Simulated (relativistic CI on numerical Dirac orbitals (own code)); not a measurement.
Electric-dipole lines of Hs LXI

Computed by Dirac-Coulomb-Breit CI, KLI orbitals optimised for each configuration, model QED, unscaled Slater integrals (own radial code, finite nucleus).

Configurations in the expansion (outside the closed core [Ar] 3d10): 4s2 4p6 4d10 4f2, 4s2 4p6 4d9 4f3, 4s2 4p5 4d10 4f3, 4s2 4p6 4d10 4f 5s, 4s2 4p6 4d10 4f 5p, 4s2 4p6 4d10 5s2, 4s 4p6 4d10 4f3, 4s2 4p6 4d9 4f2 5s, 4s2 4p6 4d10 5s 5p, 4s2 4p6 4d10 4f 5d, 4s2 4p6 4d9 4f 5s2, 4s2 4p6 4d9 4f2 5p, 4s2 4p6 4d10 5s 5d, 4s2 4p6 4d10 5p2, 4s2 4p6 4d10 4f 5f, 4p6 4d10 4f4. Levels of other configurations are missing.

| λ vac (Å) | Lower | Upper | A (s⁻¹) | log gf | S velocity/length |
| --- | --- | --- | --- | --- | --- |
| 26.329 | 4s2 4p6 4d10 4f2 3F_2 [2] | 4s2 4p6 4d9 4f3 3D°_1 [172] | 4.50e+11 | -0.85 | 0.73 |
| 26.818 | 4s2 4p6 4d10 4f2 3H_4 [1] | 4s2 4p6 4d9 4f3 3F°_3 [139] | 4.24e+11 | -0.49 | 0.71 |
| 26.919 | 4s2 4p6 4d10 4f2 3H_4 [1] | 4s2 4p6 4d9 4f3 3G°_3 [134] | 3.46e+11 | -0.58 | 0.70 |
| 27.124 | 4s2 4p6 4d10 4f2 3H_4 [1] | 4s2 4p6 4d9 4f3 3G°_5 [122] | 3.18e+11 | -0.41 | 0.80 |
| 27.172 | 4s2 4p6 4d10 4f2 3H_4 [1] | 4s2 4p6 4d9 4f3 3I°_5 [119] | 3.15e+12 | 0.58 | 0.80 |
| 27.189 | 4s2 4p6 4d10 4f2 3F_2 [2] | 4s2 4p6 4d9 4f3 3F°_3 [139] | 8.72e+11 | -0.17 | 0.78 |
| 27.257 | 4s2 4p6 4d10 4f2 3H_5 [4] | 4s2 4p6 4d9 4f3 3G°_4 [197] | 2.78e+11 | -0.56 | 0.71 |
| 27.261 | 4s2 4p6 4d10 4f2 3H_5 [4] | 4s2 4p6 4d9 4f3 3I°_6 [196] | 5.14e+11 | -0.13 | 0.83 |
| 27.291 | 4s2 4p6 4d10 4f2 3P_0 [3] | 4s2 4p6 4d9 4f3 3D°_1 [172] | 1.71e+12 | -0.24 | 0.76 |
| 27.293 | 4s2 4p6 4d10 4f2 3F_2 [2] | 4s2 4p6 4d9 4f3 3G°_3 [134] | 1.29e+12 | 0.00 | 0.78 |
| 27.379 | 4s2 4p6 4d10 4f2 3H_5 [4] | 4s2 4p6 4d9 4f3 3G°_5 [192] | 2.37e+11 | -0.53 | 0.74 |
| 27.384 | 4s2 4p6 4d10 4f2 3F_2 [2] | 4s2 4p6 4d9 4f3 3D°_2 [130] | 6.18e+11 | -0.46 | 0.73 |
| 27.422 | 4s2 4p6 4d10 4f2 3F_2 [2] | 4s2 4p6 4d9 4f3 3F°_2 [128] | 9.27e+11 | -0.28 | 0.74 |
| 27.428 | 4s2 4p6 4d10 4f2 3H_5 [4] | 4s2 4p6 4d9 4f3 3G°_5 [191] | 1.00e+12 | 0.09 | 0.73 |
| 27.443 | 4s2 4p6 4d10 4f2 1G_4 [5] | 4s2 4p6 4d9 4f3 3G°_4 [197] | 1.09e+12 | 0.04 | 0.75 |
| 27.444 | 4s2 4p6 4d10 4f2 3H_5 [4] | 4s2 4p6 4d9 4f3 1G°_4 [190] | 1.75e+11 | -0.75 | 0.69 |
| 27.476 | 4s2 4p6 4d10 4f2 3F_3 [6] | 4s2 4p6 4d9 4f3 3G°_4 [197] | 9.27e+11 | -0.03 | 0.78 |
| 27.528 | 4s2 4p6 4d10 4f2 3F_2 [2] | 4s2 4p6 4d9 4f3 3F°_2 [120] | 5.68e+11 | -0.49 | 0.73 |
| 27.540 | 4s2 4p6 4d10 4f2 3H_5 [4] | 4s2 4p6 4d9 4f3 3F°_4 [187] | 9.94e+11 | 0.01 | 0.68 |
| 27.567 | 4s2 4p6 4d10 4f2 1G_4 [5] | 4s2 4p6 4d9 4f3 3G°_5 [192] | 2.21e+11 | -0.56 | 0.80 |
| 27.616 | 4s2 4p6 4d10 4f2 1G_4 [5] | 4s2 4p6 4d9 4f3 3G°_5 [191] | 8.60e+11 | 0.03 | 0.78 |
| 27.657 | 4s2 4p6 4d10 4f2 1G_4 [5] | 4s2 4p6 4d9 4f3 3D°_3 [188] | 8.13e+11 | -0.19 | 0.68 |
| 27.691 | 4s2 4p6 4d10 4f2 3F_3 [6] | 4s2 4p6 4d9 4f3 3D°_3 [188] | 8.34e+11 | -0.17 | 0.72 |
| 27.730 | 4s2 4p6 4d10 4f2 1G_4 [5] | 4s2 4p6 4d9 4f3 3F°_4 [187] | 5.14e+11 | -0.27 | 0.71 |
| 27.840 | 4s2 4p6 4d10 4f2 3H_4 [1] | 4s2 4p6 4d9 4f3 3G°_3 [95] | 1.07e+12 | -0.06 | 0.67 |
| 27.865 | 4s2 4p6 4d10 4f2 3P_2 [8] | 4s2 4p6 4d9 4f3 3D°_2 [200] | 6.06e+11 | -0.45 | 0.72 |
| 27.880 | 4s2 4p6 4d10 4f2 1G_4 [5] | 4s2 4p6 4d9 4f3 3F°_3 [182] | 6.77e+11 | -0.26 | 0.68 |
| 27.897 | 4s2 4p6 4d10 4f2 3H_4 [1] | 4s2 4p6 4d9 4f3 3H°_4 [94] | 1.70e+12 | 0.25 | 0.72 |
| 27.898 | 4s2 4p6 4d10 4f2 3F_3 [6] | 4s2 4p6 4d9 4f3 5F°_2 [183] | 1.27e+12 | -0.13 | 0.69 |
| 27.911 | 4s2 4p6 4d10 4f2 3H_5 [4] | 4s2 4p6 4d9 4f3 1I°_6 [178] | 6.07e+11 | -0.04 | 0.80 |
| 27.941 | 4s2 4p6 4d10 4f2 1I_6 [7] | 4s2 4p6 4d9 4f3 3I°_6 [196] | 1.52e+12 | 0.37 | 0.72 |
| 27.980 | 4s2 4p6 4d10 4f2 3H_5 [4] | 4s2 4p6 4d9 4f3 3F°_4 [177] | 3.01e+11 | -0.50 | 0.67 |
| 28.009 | 4s2 4p6 4d10 4f2 3P_2 [8] | 4s2 4p6 4d9 4f3 5P°_1 [195] | 1.07e+12 | -0.42 | 0.69 |
| 28.024 | 4s2 4p6 4d10 4f2 1I_6 [7] | 4s2 4p6 4d9 4f3 3I°_7 [193] | 1.45e+12 | 0.41 | 0.80 |
| 28.074 | 4s2 4p6 4d10 4f2 3F_2 [2] | 4s2 4p6 4d9 4f3 3D°_1 [101] | 1.25e+12 | -0.35 | 0.69 |
| 28.162 | 4s2 4p6 4d10 4f2 3P_1 [9] | 4s2 4p6 4d9 4f3 3D°_2 [200] | 5.31e+11 | -0.50 | 0.74 |
| 28.169 | 4s2 4p6 4d10 4f2 3H_5 [4] | 4s2 4p6 4d9 4f3 3I°_6 [170] | 5.19e+11 | -0.10 | 0.79 |
| 28.211 | 4s2 4p6 4d10 4f2 3F_3 [6] | 4s2 4p6 4d9 4f3 3F°_4 [177] | 3.09e+11 | -0.48 | 0.75 |
| 28.241 | 4s2 4p6 4d10 4f2 3F_2 [2] | 4s2 4p6 4d9 4f3 3G°_3 [95] | 3.80e+11 | -0.50 | 0.76 |
| 28.264 | 4s2 4p6 4d10 4f2 3H_5 [4] | 4s2 4p6 4d9 4f3 3I°_5 [165] | 3.54e+11 | -0.33 | 0.71 |
| 28.422 | 4s2 4p6 4d10 4f2 3P_2 [8] | 4s2 4p6 4d9 4f3 3F°_3 [182] | 3.06e+11 | -0.59 | 0.72 |
| 28.465 | 4s2 4p6 4d10 4f2 1G_4 [5] | 4s2 4p6 4d9 4f3 3I°_5 [165] | 3.18e+11 | -0.37 | 0.76 |
| 28.729 | 4s2 4p6 4d10 4f2 3H_5 [4] | 4s2 4p6 4d9 4f3 3H°_6 [153] | 1.36e+11 | -0.66 | 0.80 |
| 28.899 | 4s2 4p6 4d10 4f2 1G_4 [5] | 4s2 4p6 4d9 4f3 1H°_5 [154] | 2.15e+11 | -0.53 | 0.78 |
| 29.563 | 4s2 4p6 4d10 4f2 1I_6 [7] | 4s2 4p6 4d9 4f3 3I°_7 [149] | 1.34e+11 | -0.58 | 0.81 |

Terms are leading LS components. Brackets give the number of a level in order of energy, since labels repeat. The list gives strong lines, with weight on those to low levels, among the lowest 200 of 1766 levels, so that lines to higher ones, which can be the strongest, are missing. Levels whose partners in the same complex of configurations lie outside the list can be far off, and so can their lines. Rates are taken at the computed energies, electric ones in the length gauge. A velocity-to-length ratio far from 1 marks an uncertain rate.

At this charge energies of transitions that change n are usually good to better than 1 %, and those within a shell (Δn = 0) to a few per cent.

LS names give the leading component of a level, which can be under half, so a name can repeat, a term be missing and a line seem to break the LS rules.

Run time: the run behind this took 2.9 s (wall time) on one thread (processor not recorded).
